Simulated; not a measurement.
The numbers below are computed, except where a source is named.
Task: The mean radii <r> (bohr) of the occupied orbitals of an atom or ion are listed with their occupations. Code: a radial shooting solver on a logarithmic mesh with Libxc functionals. Model: scalar-relativistic Kohn-Sham, PW91, spin-polarised, spherical densities, finite nucleus; Fermi nuclear charge, rms radius of each element as measured or else 0.836 A^(1/3) + 0.57 fm.

| orbital | occ. | <r> |
|---|---|---|
| 1s down | 1 | 0.01161 |
| 1s up | 1 | 0.01161 |
| 2s up | 1 | 0.04870 |
| 2s down | 1 | 0.04870 |
| 2p up | 3 | 0.04691 |
| 2p down | 3 | 0.04691 |
| 3s up | 1 | 0.1261 |
| 3s down | 1 | 0.1261 |
| 3p up | 3 | 0.1329 |
| 3p down | 3 | 0.1329 |
| 3d up | 5 | 0.1216 |
| 3d down | 5 | 0.1216 |
| 4s up | 1 | 0.2703 |
| 4s down | 1 | 0.2703 |
| 4p up | 3 | 0.2959 |
| 4p down | 3 | 0.2959 |
| 4d up | 5 | 0.3056 |
| 4d down | 5 | 0.3056 |
| 4f up | 7 | 0.2945 |
| 4f down | 7 | 0.2945 |
| 5s up | 1 | 0.5455 |
| 5s down | 1 | 0.5453 |
| 5p up | 3 | 0.6209 |
| 5p down | 3 | 0.6207 |
| 5d up | 5 | 0.7147 |
| 5d down | 5 | 0.7146 |
| 6s up | 1 | 1.192 |
| 6s down | 1 | 1.193 |
| 6p up | 3 | 1.504 |
| 6p down | 3 | 1.507 |
| 5f up | 7 | 1.005 |
| 5f down | 6 | 1.008 |

Name the element and its charge. Open shells, if any, are filled with parallel spins first.

Result: Z = 102, nobelium, charge +3: No3+ in [Rn] 5f13. The 1s radius gives Z: for a bare nucleus <r> = (2 gamma + 1)/(2Z) with gamma = sqrt(1 - (Z/c)^2), 0.01145 bohr for Z = 102, and screening makes it slightly larger (0.01161 here). The occupations add up to 99, and the charge is Z minus that.

Time and hardware: the calculation behind this took 0.34 s of wall time on one thread (processor not recorded).
